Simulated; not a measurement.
Species: U. Configuration: [Rn] 5f4 6d1 7s1 (not the ground configuration).

Calculated with a radial shooting solver on a logarithmic mesh with Libxc functionals: scalar-relativistic Kohn-Sham, PBE, spin-polarised, spherical densities, point nucleus; open shells are filled with parallel spins first (spin-orbit coupling, left out, can overturn this in heavy ions).

Energy parts (eV):
| part | energy |
|---|---|
| total | -761349.73 |
| kinetic | 896651.70 |
| electron-nucleus | -1928884.19 |
| Hartree | 283731.82 |
| exchange-correlation | -12849.06 |

Orbitals (lengths in bohr, moments of r in powers of bohr; r(90%) holds 90 % of the orbital's charge):
1s up: occ. 1; eigenvalue (eV) -116106.4; <1/r> 123.1; <r^4> 1.951e-07; r(90%) 0.0253
1s down: occ. 1; eigenvalue (eV) -116106.4; <1/r> 123.1; <r^4> 1.951e-07; r(90%) 0.0253
2s up: occ. 1; eigenvalue (eV) -21704.82; <1/r> 28.98; <r^4> 0.00002674; r(90%) 0.0895
2s down: occ. 1; eigenvalue (eV) -21704.80; <1/r> 28.98; <r^4> 0.00002674; r(90%) 0.0895
2p up: occ. 3; eigenvalue (eV) -18017.83; <1/r> 24.15; <r^4> 0.00002441; r(90%) 0.0874
2p down: occ. 3; eigenvalue (eV) -18017.82; <1/r> 24.15; <r^4> 0.00002441; r(90%) 0.0874
3s up: occ. 1; eigenvalue (eV) -5476.423; <1/r> 10.68; <r^4> 0.0009437; r(90%) 0.217
3s down: occ. 1; eigenvalue (eV) -5476.124; <1/r> 10.68; <r^4> 0.0009437; r(90%) 0.217
3p up: occ. 3; eigenvalue (eV) -4453.514; <1/r> 9.319; <r^4> 0.001128; r(90%) 0.228
3p down: occ. 3; eigenvalue (eV) -4453.202; <1/r> 9.319; <r^4> 0.001128; r(90%) 0.228
3d up: occ. 5; eigenvalue (eV) -3569.467; <1/r> 8.647; <r^4> 0.0008713; r(90%) 0.214
3d down: occ. 5; eigenvalue (eV) -3569.223; <1/r> 8.647; <r^4> 0.0008712; r(90%) 0.214
4s up: occ. 1; eigenvalue (eV) -1392.015; <1/r> 4.657; <r^4> 0.01909; r(90%) 0.458
4s down: occ. 1; eigenvalue (eV) -1391.810; <1/r> 4.656; <r^4> 0.01909; r(90%) 0.458
4p up: occ. 3; eigenvalue (eV) -1058.063; <1/r> 4.093; <r^4> 0.02658; r(90%) 0.498
4p down: occ. 3; eigenvalue (eV) -1057.892; <1/r> 4.092; <r^4> 0.02658; r(90%) 0.498
4d up: occ. 5; eigenvalue (eV) -723.0351; <1/r> 3.697; <r^4> 0.03347; r(90%) 0.529
4d down: occ. 5; eigenvalue (eV) -722.8492; <1/r> 3.697; <r^4> 0.03344; r(90%) 0.529
4f up: occ. 7; eigenvalue (eV) -367.9498; <1/r> 3.352; <r^4> 0.03878; r(90%) 0.550
4f down: occ. 7; eigenvalue (eV) -367.6555; <1/r> 3.353; <r^4> 0.03870; r(90%) 0.549
5s up: occ. 1; eigenvalue (eV) -305.8686; <1/r> 2.095; <r^4> 0.3476; r(90%) 0.942
5s down: occ. 1; eigenvalue (eV) -304.8507; <1/r> 2.099; <r^4> 0.3453; r(90%) 0.940
5p up: occ. 3; eigenvalue (eV) -203.0419; <1/r> 1.804; <r^4> 0.5773; r(90%) 1.07
5p down: occ. 3; eigenvalue (eV) -201.6566; <1/r> 1.809; <r^4> 0.5721; r(90%) 1.07
5d up: occ. 5; eigenvalue (eV) -95.1713; <1/r> 1.491; <r^4> 1.210; r(90%) 1.29
5d down: occ. 5; eigenvalue (eV) -93.3621; <1/r> 1.497; <r^4> 1.197; r(90%) 1.29
5f up: occ. 4; eigenvalue (eV) -0.8031; <1/r> 0.8498; <r^4> 66.11; r(90%) 2.89
6s up: occ. 1; eigenvalue (eV) -45.3071; <1/r> 0.8871; <r^4> 8.759; r(90%) 2.11
6s down: occ. 1; eigenvalue (eV) -43.0749; <1/r> 0.8844; <r^4> 8.852; r(90%) 2.12
6p up: occ. 3; eigenvalue (eV) -21.2606; <1/r> 0.6955; <r^4> 23.08; r(90%) 2.69
6p down: occ. 3; eigenvalue (eV) -19.2295; <1/r> 0.6915; <r^4> 23.60; r(90%) 2.71
6d up: occ. 1; eigenvalue (eV) -1.6884; <1/r> 0.3591; <r^4> 592.0; r(90%) 5.97
7s up: occ. 1; eigenvalue (eV) -3.9560; <1/r> 0.2967; <r^4> 634.8; r(90%) 6.19

The highest occupied level is 5f up at -0.803 eV. Spin moment in Bohr magnetons: 6. Summed over all electrons, <r^2> = 99.50 bohr^2, which gives a Langevin (diamagnetic) susceptibility term of -78.8 x 10^-6 cm^3/mol.

Cost: the run behind this took 0.55 s of wall time on one thread (processor not recorded).
